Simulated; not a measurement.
Reactions of CH$_{7}$ClOSi$_{2}$ (`C[Si](O)([SiH3])Cl`).

Calculated with an electronic-structure code (gas phase, PBE0-D4/def2-TZVP geometries, no zero-point term in ΔE). CCSD(T)/CBS adds triple-zeta CCSD(T) − MP2 to the extrapolated MP2 energy (def2 sets, frozen cores). This one scheme is used for every species. Functionals use def2-TZVPP. B3LYP here is the variant with VWN-RPA as its local correlation; programs differ in this. No spin–orbit coupling; open shells (•) take unrestricted orbitals. For Br outer-core shells are correlated without core-valence functions, which leaves a few kJ/mol of doubt a bond. Scalar relativity is left out up to krypton. Each species was taken in one conformer, which may not be the lowest.

| reaction | B3LYP-D4 (eV) | CCSD/CBS(def2) (eV) | PBE0-D4 (eV) | PBE-D4 (eV) |
| --- | --- | --- | --- | --- |
| `C[Si](O)([SiH3])Cl` → `C[SiH3]` + `O[Si]Cl` | 1.35 | 1.44 | 1.59 | 1.45 |
| `C[Si](O)([SiH3])Cl` + CH₃OH → `CO[Si](C)(O)Cl` + SiH₄ | -1.33 | -1.35 | -1.17 | -1.10 |
| `C[Si](O)([SiH3])Cl` + HBr → `O[Si]([SiH3])(Cl)Br` + CH₄ | -1.07 | -1.06 | -1.06 | -1.05 |
| `C[Si](O)([SiH3])Cl` → `C[SiH](O)Cl` + `[SiH2]` | 2.38 | 2.33 | 2.60 | 2.56 |
| `C[Si](O)([SiH3])Cl` + H₂ → `C[SiH](O)[SiH3]` + HCl | 1.03 | 0.98 | 1.02 | 1.03 |
| `C[Si](O)([SiH3])Cl` → `[OH]`• + `C[Si]([SiH3])Cl`• | 5.37 | 5.56 | 5.36 | 5.42 |
| `C[Si](O)([SiH3])Cl` + H₂O → `C[Si](O)(O)[SiH3]` + HCl | 0.10 | 0.11 | 0.17 | 0.17 |
| `C[Si](O)([SiH3])Cl` + H–F → `C[Si](O)(F)Cl` + SiH₄ | -1.74 | -1.75 | -1.57 | -1.51 |
| `C[Si](O)([SiH3])Cl` + HBr → `C[Si](O)(Cl)Br` + SiH₄ | -1.13 | -1.19 | -1.09 | -1.03 |
| `C[Si](O)([SiH3])Cl` + `O[Si](O)(F)Cl` → `O[Si](F)(Cl)O[SiH3]` + `C[SiH](O)Cl` | -1.11 | -1.17 | -0.93 | -0.83 |

Question: Give the CCSD(T)/CBS values in the same order. (Estimate.)

Answer: Computed: 1.45, -1.33, -1.07, 2.39, 1.02, 5.66, 0.13, -1.71, -1.18, -1.13 eV.

Largest T1 diagnostic: 0.014, for `[SiH2]`.

Wall-clock times of runs on species here (2 to 13 atoms): PBE0-D4/def2-TZVPP single point (23 runs), 0.05 to 13 s each on 2 to 4 threads, plus one NVIDIA H100 GPU for 3 of the runs; PBE0-D4/def2-TZVP vibrational analysis (19 runs), 0.15 s to 5.1 min each on 2 to 4 threads. They ran on various AMD EPYC and Arm Neoverse processors (where recorded). Some hosts and some GPUs were shared with other jobs. The program was a development build.
